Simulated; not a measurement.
Program: an electronic-structure code.

input.yaml

```yaml
crystal:
  lattice:
    - [7.67918, 0.0, 0.0]
    - [0.0, 15.358359, 0.0]
    - [0.0, 0.0, 17.2555]
  atoms:
    - { symbol: H, position: [0.409392, 0.0, 0.0579525] }
    - { symbol: H, position: [0.090608, 0.0, 0.0579525] }
    - { symbol: H, position: [0.909392, 0.0, 0.0579525] }
    - { symbol: H, position: [0.590608, 0.0, 0.0579525] }
    - { symbol: H, position: [0.409392, 0.25, 0.0579525] }
    - { symbol: H, position: [0.090608, 0.25, 0.0579525] }
    - { symbol: H, position: [0.909392, 0.25, 0.0579525] }
    - { symbol: H, position: [0.590608, 0.25, 0.0579525] }
    - { symbol: H, position: [0.409392, 0.5, 0.0579525] }
    - { symbol: H, position: [0.090608, 0.5, 0.0579525] }
    - { symbol: H, position: [0.909392, 0.5, 0.0579525] }
    - { symbol: H, position: [0.590608, 0.5, 0.0579525] }
    - { symbol: H, position: [0.409392, 0.75, 0.0579525] }
    - { symbol: H, position: [0.090608, 0.75, 0.0579525] }
    - { symbol: H, position: [0.909392, 0.75, 0.0579525] }
    - { symbol: H, position: [0.590608, 0.75, 0.0579525] }
    - { symbol: Si, position: [0.25, 0.0, 0.1081105] }
    - { symbol: Si, position: [0.75, 0.0, 0.1081105] }
    - { symbol: Si, position: [0.25, 0.25, 0.1081105] }
    - { symbol: Si, position: [0.75, 0.25, 0.1081105] }
    - { symbol: Si, position: [0.25, 0.5, 0.1081105] }
    - { symbol: Si, position: [0.75, 0.5, 0.1081105] }
    - { symbol: Si, position: [0.25, 0.75, 0.1081105] }
    - { symbol: Si, position: [0.75, 0.75, 0.1081105] }
    - { symbol: Si, position: [0.25048915, 0.12512443, 0.18341952] }
    - { symbol: Si, position: [0.75072324, 0.12517824, 0.18336297] }
    - { symbol: Si, position: [0.25125487, 0.37480979, 0.19012685] }
    - { symbol: Si, position: [0.75145679, 0.37407678, 0.18921597] }
    - { symbol: Si, position: [0.24287168, 0.62464915, 0.18308897] }
    - { symbol: Si, position: [0.74197459, 0.62564897, 0.18419275] }
    - { symbol: Si, position: [0.25169491, 0.87473578, 0.19014036] }
    - { symbol: Si, position: [0.75223991, 0.87541122, 0.18926462] }
    - { symbol: Si, position: [0.00059198, 0.12071807, 0.26000431] }
    - { symbol: Si, position: [0.50080926, 0.12086234, 0.25978684] }
    - { symbol: Si, position: [0.00025222, 0.37579812, 0.27125144] }
    - { symbol: Si, position: [0.50311428, 0.37569041, 0.27117265] }
    - { symbol: Si, position: [-0.00571073, 0.62011678, 0.2595438] }
    - { symbol: Si, position: [0.48928237, 0.62085419, 0.26319893] }
    - { symbol: Si, position: [0.00130419, 0.87701612, 0.27138658] }
    - { symbol: Si, position: [0.50396801, 0.87751578, 0.27123009] }
    - { symbol: Si, position: [0.00098925, 0.00541416, 0.34901713] }
    - { symbol: Si, position: [0.50225476, 0.00579505, 0.34894935] }
    - { symbol: Si, position: [0.00068454, 0.24491764, 0.34575247] }
    - { symbol: Si, position: [0.50174942, 0.24483011, 0.34559151] }
    - { symbol: Si, position: [-0.01542506, 0.50401293, 0.34806146] }
    - { symbol: Si, position: [0.5208546, 0.50285173, 0.3495446] }
    - { symbol: Si, position: [0.00202859, 0.74377756, 0.34167061] }
    - { symbol: Si, position: [0.52886381, 0.7473225, 0.34565658] }
    - { symbol: Si, position: [0.25150531, 0.03083483, 0.42742021] }
    - { symbol: Si, position: [0.75154781, 0.03055522, 0.42823624] }
    - { symbol: Si, position: [0.25124837, 0.17287716, 0.38490587] }
    - { symbol: Si, position: [0.75128679, 0.17237142, 0.38536582] }
    - { symbol: Si, position: [0.25357707, 0.53667701, 0.40906133] }
    - { symbol: Si, position: [0.75466537, 0.53079608, 0.43869742] }
    - { symbol: Si, position: [0.26735692, 0.69032099, 0.38302124] }
    - { symbol: Si, position: [0.76651332, 0.68738657, 0.4176207] }
    - { symbol: Cl, position: [0.24573393, 0.51452753, 0.52866494] }
    - { symbol: Cl, position: [-0.23727282, 0.75398705, 0.52436398] }
basis:
  ecutwfc: 420.0
kpoints:
  mp_grid: { grid: [2, 1, 1] }
hamiltonian:
  xc: pbe
  pseudopotentials: { kind: paw, paw: { folder: soft_1 } }
scf:
  occupations: { method: gaussian, width: 0.02 }
  lower_state_search: "off"
  max_iter: 74
neb:
  images: 5
  f_tol: 0.05
  initial_path: idpp
  max_iterations: 8
  optimiser: fire
  constraints:
    - { sites: [0, 1, 2, 3, 4, 5, 6, 7, 8, 9, 10, 11, 12, 13, 14, 15, 16, 17, 18, 19, 20, 21, 22, 23] }
  final_atoms:
    - { symbol: Cl, position: [0.45011411, 0.54149476, 0.53231671] }
    - { symbol: Cl, position: [0.04988589, 0.54149476, 0.53231671] }
    - { symbol: Si, position: [0.75, 0.69556615, 0.39428361] }
    - { symbol: Si, position: [0.25, 0.70132331, 0.40603151] }
    - { symbol: Si, position: [0.75, 0.5464322, 0.37615312] }
    - { symbol: Si, position: [0.25, 0.55176269, 0.44301893] }
    - { symbol: Si, position: [0.75, 0.1744083, 0.38493269] }
    - { symbol: Si, position: [0.25, 0.17351709, 0.38563862] }
    - { symbol: Si, position: [0.75, 0.03248539, 0.42781246] }
    - { symbol: Si, position: [0.25, 0.03153177, 0.42825095] }
    - { symbol: Si, position: [0.49441053, 0.74991201, 0.34297474] }
    - { symbol: Si, position: [0.00558947, 0.74991201, 0.34297474] }
    - { symbol: Si, position: [0.47456816, 0.50080949, 0.34933083] }
    - { symbol: Si, position: [0.02543184, 0.50080949, 0.34933083] }
    - { symbol: Si, position: [0.49921406, 0.24581979, 0.34538389] }
    - { symbol: Si, position: [0.00078594, 0.24581979, 0.34538389] }
    - { symbol: Si, position: [0.49983911, 0.00746837, 0.34906153] }
    - { symbol: Si, position: [0.00016089, 0.00746837, 0.34906153] }
    - { symbol: Si, position: [0.49935512, 0.88026783, 0.27046996] }
    - { symbol: Si, position: [0.00064488, 0.88026783, 0.27046996] }
    - { symbol: Si, position: [0.49719374, 0.62197557, 0.2639191] }
    - { symbol: Si, position: [0.00280626, 0.62197557, 0.2639191] }
    - { symbol: Si, position: [0.49748308, 0.37542884, 0.26968691] }
    - { symbol: Si, position: [0.00251692, 0.37542884, 0.26968691] }
    - { symbol: Si, position: [0.4999262, 0.12196754, 0.25967788] }
    - { symbol: Si, position: [7.38e-05, 0.12196754, 0.25967788] }
    - { symbol: Si, position: [0.75, 0.87541146, 0.18948552] }
    - { symbol: Si, position: [0.25, 0.87568443, 0.18923717] }
    - { symbol: Si, position: [0.75, 0.62410127, 0.18647951] }
    - { symbol: Si, position: [0.25, 0.62532602, 0.18480772] }
    - { symbol: Si, position: [0.75, 0.37505384, 0.18953222] }
    - { symbol: Si, position: [0.25, 0.37380473, 0.18806925] }
    - { symbol: Si, position: [0.75, 0.1253087, 0.18324819] }
    - { symbol: Si, position: [0.25, 0.12531201, 0.18323042] }
    - { symbol: Si, position: [0.75, 0.75000001, 0.10811046] }
    - { symbol: Si, position: [0.25, 0.75000001, 0.10811046] }
    - { symbol: Si, position: [0.75, 0.50000001, 0.10811046] }
    - { symbol: Si, position: [0.25, 0.50000001, 0.10811046] }
    - { symbol: Si, position: [0.75, 0.25, 0.10811046] }
    - { symbol: Si, position: [0.25, 0.25, 0.10811046] }
    - { symbol: Si, position: [0.75, 0.0, 0.10811046] }
    - { symbol: Si, position: [0.25, 0.0, 0.10811046] }
    - { symbol: H, position: [0.59060798, 0.75000001, 0.05795254] }
    - { symbol: H, position: [0.90939201, 0.75000001, 0.05795254] }
    - { symbol: H, position: [0.09060798, 0.75000001, 0.05795254] }
    - { symbol: H, position: [0.40939202, 0.75000001, 0.05795254] }
    - { symbol: H, position: [0.59060798, 0.50000001, 0.05795254] }
    - { symbol: H, position: [0.90939201, 0.50000001, 0.05795254] }
    - { symbol: H, position: [0.09060798, 0.50000001, 0.05795254] }
    - { symbol: H, position: [0.40939202, 0.50000001, 0.05795254] }
    - { symbol: H, position: [0.59060798, 0.25, 0.05795254] }
    - { symbol: H, position: [0.90939201, 0.25, 0.05795254] }
    - { symbol: H, position: [0.09060798, 0.25, 0.05795254] }
    - { symbol: H, position: [0.40939202, 0.25, 0.05795254] }
    - { symbol: H, position: [0.59060798, 0.0, 0.05795254] }
    - { symbol: H, position: [0.90939201, 0.0, 0.05795254] }
    - { symbol: H, position: [0.09060798, 0.0, 0.05795254] }
    - { symbol: H, position: [0.40939202, 0.0, 0.05795254] }
  order_check: true
```

Run as:

```bash
$ dft run input.yaml --threads 4 --pin off --max-ram 10240MiB --backend cpu --events-out ev --progress --plain --runs-dir out
```

Task: Does this input run?

Result: The input was rejected before any iteration.

```
Error: 56 input errors — fix all and re-run
  1. invalid value for `neb.final_atoms`: atom 0 is Cl but atom 0 of crystal.atoms is H — the final endpoint must list the same atoms in the same order
  2. invalid value for `neb.final_atoms`: atom 1 is Cl but atom 1 of crystal.atoms is H — the final endpoint must list the same atoms in the same order
  3. invalid value for `neb.final_atoms`: atom 2 is Si but atom 2 of crystal.atoms is H — the final endpoint must list the same atoms in the same order
  4. invalid value for `neb.final_atoms`: atom 3 is Si but atom 3 of crystal.atoms is H — the final endpoint must list the same atoms in the same order
  5. invalid value for `neb.final_atoms`: atom 4 is Si but atom 4 of crystal.atoms is H — the final endpoint must list the same atoms in the same order
  6. invalid value for `neb.final_atoms`: atom 5 is Si but atom 5 of crystal.atoms is H — the final endpoint must list the same atoms in the same order
  7. invalid value for `neb.final_atoms`: atom 6 is Si but atom 6 of crystal.atoms is H — the final endpoint must list the same atoms in the same order
[...]
 54. invalid value for `neb.final_atoms`: atom 55 is H but atom 55 of crystal.atoms is Si — the final endpoint must list the same atoms in the same order
 55. invalid value for `neb.final_atoms`: atom 56 is H but atom 56 of crystal.atoms is Cl — the final endpoint must list the same atoms in the same order
 56. invalid value for `neb.final_atoms`: atom 57 is H but atom 57 of crystal.atoms is Cl — the final endpoint must list the same atoms in the same order
```

The PBE path search behind this (58 atoms in its input) lasted 0.02 s of wall time on 4 threads of Arm Neoverse V2. The host was shared with other jobs. The program was a development build.
